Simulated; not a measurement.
The numbers below are computed, except where a source is named.
No33+, configuration [Xe] 4f14 5d1. Code: a radial shooting solver on a logarithmic mesh with Libxc functionals. Model: scalar-relativistic Kohn-Sham, SCAN, spin-polarised, spherical densities, finite nucleus; open shells are filled with parallel spins first (spin-orbit coupling, left out, can overturn this in heavy ions); meta-GGA in the generalised Kohn-Sham scheme; Fermi nuclear charge, rms radius 5.9 fm (estimated from 0.836 A^(1/3) + 0.57 fm).

Unscreened Slater integrals over Kohn-Sham orbitals (eV). They are taken over the spin-up orbitals.

F0(5d,5d): 39.984
F2(5d,5d): 21.160
F4(5d,5d): 14.691
F0(5d,5p): 41.324
F2(5d,5p): 21.879
G1(5d,5p): 27.620
G3(5d,5p): 17.661
F0(5d,5s): 42.923
G2(5d,5s): 19.993
F0(5d,4f): 49.664
F2(5d,4f): 15.402
F4(5d,4f): 7.8944
G1(5d,4f): 4.3681
G3(5d,4f): 4.7602
G5(5d,4f): 4.0599
F0(5p,5p): 42.888
F2(5p,5p): 23.089
F0(5p,5s): 44.766
G1(5p,5s): 29.339
F0(5p,4f): 52.341
F2(5p,4f): 17.303
G2(5p,4f): 5.1161
G4(5p,4f): 4.8610
F0(5s,5s): 47.079
F0(5s,4f): 56.355
G3(5s,4f): 6.5162
F0(4f,4f): 85.791
F2(4f,4f): 45.084
F4(4f,4f): 29.325
F6(4f,4f): 21.423

Derived for the open shells (J is the average intra-shell exchange parameter used in DFT+U). 5d: Racah B = F2/49 - 5 F4/441 = 0.2653 eV, C = 35 F4/441 = 1.166 eV, C/B = 4.40, F4/F2 = 0.694, J = (F2 + F4)/14 = 2.561 eV.

Time and hardware: the run behind this took 0.28 s of wall time on one thread (processor not recorded).
